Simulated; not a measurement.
# Molecular dynamics of CH$_{9}$OPSi$_{2}$

The input (input.yaml):

```yaml
crystal:
  periodic: [false, false, false]
  atoms:
    - { symbol: C, position_ang: [-1.773585, 0.795709, -0.199083] }
    - { symbol: Si, position_ang: [-0.338244, -0.424608, -0.344929] }
    - { symbol: P, position_ang: [-0.34029, -1.748838, 1.457411] }
    - { symbol: Si, position_ang: [1.647941, 0.669992, -0.551329] }
    - { symbol: O, position_ang: [2.109588, 1.63982, 0.819727] }
    - { symbol: H, position_ang: [-2.741286, 0.271004, -0.124556] }
    - { symbol: H, position_ang: [-1.671977, 1.434122, 0.694541] }
    - { symbol: H, position_ang: [-1.823524, 1.460153, -1.078239] }
    - { symbol: H, position_ang: [-0.561698, -1.208433, -1.560431] }
    - { symbol: H, position_ang: [0.497635, -2.710352, 0.827659] }
    - { symbol: H, position_ang: [-1.502995, -2.448435, 1.033276] }
    - { symbol: H, position_ang: [2.689904, -0.315793, -0.865274] }
    - { symbol: H, position_ang: [1.60789, 1.62359, -1.652735] }
    - { symbol: H, position_ang: [2.187741, 0.93307, 1.572962] }
basis:
  gaussian: { orbitals: STO-3G }
hamiltonian:
  xc: pbe
  dispersion: d4
md:
  timestep: 1.0
  n_steps: 100
  ensemble: nvt_langevin
  temperature: 300.0
  initial_velocities: maxwell_boltzmann
  seed: 494157
  friction: 0.005
```

Command:

```bash
$ dft run input.yaml --threads 1 --pin off --max-ram 2048MiB --backend cpu --events-out ev --progress --plain --runs-dir out
```

It starts from a relaxed structure.

Output, in part (step lines, the closing report, with atoms numbered from 0):

```
md step     0: t =     0.00 fs  T =   278.6 K  F+E_penalty+E_count = -27929.45820623 eV  E_kin = 0.504114 eV  (23 SCF iters)
[... lines left out ...]
Total energy: -27929.11121143 eV, -1026.3759059886 hartree
Atom 0 at    -1.794562     0.758967     0.321312 Å, force     0.261439     1.530666    -0.341418 eV/Å
Atom 1 at    -0.506245    -0.481518    -0.175780 Å, force     1.931581     0.114190    -1.847682 eV/Å
Atom 2 at    -0.357210    -2.015932     1.373173 Å, force     0.051002    -0.111855     1.035941 eV/Å
Atom 3 at     1.541963     0.588945    -0.631461 Å, force     0.057320    -0.730832     0.738070 eV/Å
Atom 4 at     2.179618     1.667623     0.600115 Å, force    -0.745141    -0.936959     0.562968 eV/Å
Atom 5 at    -2.804700     0.361978     0.468627 Å, force    -0.129958    -0.226901     0.419054 eV/Å
Atom 6 at    -1.431801     1.334451     1.210434 Å, force    -0.569370    -0.494349    -0.240212 eV/Å
Atom 7 at    -1.889211     1.518137    -0.486773 Å, force    -0.000395    -0.189213     0.174482 eV/Å
Atom 8 at    -0.782621    -1.085821    -1.517251 Å, force    -0.266893     0.283689     0.729610 eV/Å
Atom 9 at     0.431903    -2.907091     0.627038 Å, force     0.316920    -0.109589    -0.384862 eV/Å
Atom 10 at    -1.517524    -2.594433     0.850496 Å, force    -0.592867    -0.458542     0.048656 eV/Å
Atom 11 at     2.638081    -0.380001    -0.960574 Å, force    -0.685613     0.190614     0.087975 eV/Å
Atom 12 at     1.426716     1.450773    -1.757988 Å, force    -0.154114     0.429186    -0.891528 eV/Å
Atom 13 at     1.897612     1.071640     1.422234 Å, force     0.526088     0.709895    -0.091055 eV/Å
Dipole moment:    -0.257649    -0.252501     0.002694 e Å
```

The steps, from the saved trajectory:

```
time (fs)  T (K)  potential energy less start (eV)
        0    279                             0.000
        3    197                             0.189
        6    153                             0.261
        9    122                             0.303
       12    194                             0.189
       15    150                             0.267
       18    185                             0.204
       21    143                             0.262
       24    153                             0.222
       27    179                             0.197
       30    149                             0.234
       33    166                             0.230
       36    185                             0.188
       39    194                             0.185
       42    163                             0.301
       45    151                             0.328
       48    144                             0.331
       51    196                             0.243
       54    179                             0.232
       57    217                             0.228
       60    196                             0.232
       63    180                             0.282
       66    194                             0.272
       69    178                             0.309
       72    161                             0.331
       75    187                             0.309
       78    217                             0.235
       81    138                             0.396
       84    172                             0.327
       87    194                             0.285
       90    246                             0.231
       93    225                             0.259
       96    216                             0.254
       99    201                             0.318
```

All steps were run. The mean temperature of the second half is 35 % below the set value. A run of 0.1 ps of so small a system gives no equilibrium averages. Limits of this set-up: minimal basis.

The same pairs are bonded in the first frame and the last. Pairs count as bonded within 1.25 times the sum of covalent radii (0.12 Å more for H–H).

Last frame:

```xyz
14
Properties=species:S:1:pos:R:3
C -1.795 0.759 0.321
Si -0.506 -0.481 -0.176
P -0.357 -2.016 1.373
Si 1.542 0.589 -0.631
O 2.180 1.668 0.600
H -2.805 0.362 0.469
H -1.432 1.335 1.210
H -1.889 1.518 -0.487
H -0.783 -1.086 -1.517
H 0.432 -2.907 0.627
H -1.518 -2.594 0.851
H 2.638 -0.380 -0.961
H 1.427 1.451 -1.758
H 1.898 1.072 1.422
```

The run took 6.7 min on 1 thread of Intel(R) Xeon(R) Platinum 8259CL CPU @ 2.50GHz (Skylake/Cascade Lake), with other jobs on the host, peak memory 0.12 GiB.
